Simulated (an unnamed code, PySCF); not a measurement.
ClK, charge +1, doublet, at a GFN2-xTB geometry (such geometries of metal compounds can be far from the true shape) (a state made from the parent by changing its charge; the spin is typed, not shown lowest). Base run: CASSCF(5,4)/STO-3G (PySCF).

PySCF was given this input:
```python
from pyscf import gto, scf, mcscf
import numpy

mol = gto.M(
    atom='''
K    -0.000000   -0.000000   -1.529408
Cl    0.000000    0.000000    1.709339
''',
    basis='sto-3g',
    charge=1,
    spin=1,
    verbose=4,
)

mf = scf.ROHF(mol)
mf.kernel()
mc = mcscf.CASSCF(mf, 4, 5)
mc.fix_spin_(ss=0.75)
mc.kernel()
occ = numpy.linalg.eigvalsh(mc.fcisolver.make_rdm1(mc.ci, mc.ncas, mc.nelecas))[::-1]
ss = mc.fcisolver.spin_square(mc.ci, mc.ncas, mc.nelecas)[0]
print('natural occupations', occ.round(4), ' <S^2>', round(ss, 4))
```

Programs used: unnamed code, PySCF; a row that names a program was run with it.

Each row names what was changed in the base input (with any setting that the change needs).

```
change                                            ΔE vs base (mEh)       natural occupations  <S^2> of the state        outcome
------------------------------------------------  ----------------  ------------------------  ------------------  -------------
base                                                         0.000       2.00 2.00 1.00 0.00                0.75      converged
orbitals = fixed (CASCI); correction = SC-NEVPT2           -10.999       2.00 2.00 1.00 0.00                0.75      converged
active space = 7 electrons, 5 orbitals                      -0.018  2.00 2.00 2.00 1.00 0.00                0.75      converged
solver = newton                                              0.000       2.00 2.00 1.00 0.00                0.75      converged
state_average = 2 states                                     0.342                         -                   -      converged
active space = 9 electrons, 8 orbitals                         [?]                       [?]                0.75      converged
active space = 7 electrons, 7 orbitals                           -                         -                   -  not converged
orbitals = fixed (CASCI)                                       [?]       2.00 2.00 1.00 0.00                0.75      converged
code = unnamed                                                0.003                         -                   -      converged
active space = 5 electrons, 7 orbitals                           -                         -                   -  not converged
correction = SC-NEVPT2                                     -11.522       2.00 2.00 1.00 0.00                0.75      converged
```

**Question.** What belongs in the gaps?

**Answer.** 
- active space = 9 electrons, 8 orbitals, ΔE vs base (mEh): -8.789
- active space = 9 electrons, 8 orbitals, natural occupations: 2.00 2.00 2.00 2.00 1.00 0.00 0.00 0.00
- orbitals = fixed (CASCI), ΔE vs base (mEh): 1.418

Active orbitals are taken around the Fermi level unless the row says otherwise; CASSCF can end in different local minima, and two programs can end on different orbitals. State-averaged rows give the lowest state.

Open shells are given as the SCF converged; they aren't shown to be the lowest states, and a large step between rows can be another state.
